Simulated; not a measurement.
Reactions of `BC1=C(C)S1`.

Calculated with an electronic-structure code (gas phase, PBE0-D4/def2-TZVP geometries, no zero-point term in ΔE). CCSD(T)/CBS is the MP2 limit (def2-TZVPP, def2-QZVPP) plus CCSD(T) − MP2 in def2-TZVPP, frozen cores. One conformer a species, not always the lowest.

**Question.** Order these by ΔE at CCSD(T)/CBS, lowest first. (Estimate.)
A. `BC1=C(C)S1` + `CCN[SiH3]` → `BN([SiH3])CC` + `CC1=CS1`
B. `BC1=C(C)S1` + `C=CNCF` → `BC(=C)NCF` + `CC1=CS1`
C. `BC1=C(C)S1` + `O[SiH2]S` → `BO[SiH2]S` + `CC1=CS1`
D. `BC1=C(C)S1` + `N[SiH2]F` → `B[SiH](N)F` + `CC1=CS1`

**Answer.** A (-0.78 eV), C (-0.64 eV), B (+0.45 eV), D (+1.05 eV).

Largest T1 diagnostic: 0.018, for `BC1=C(C)S1`.

Wall-clock times of runs on species here: PBE0-D4/def2-TZVP vibrational analysis (9 runs), 43 s to 7.2 min each. They ran on 2 to 4 threads of various AMD EPYC, Arm Neoverse and Intel Xeon processors (where recorded). Some shared hosts; development build.
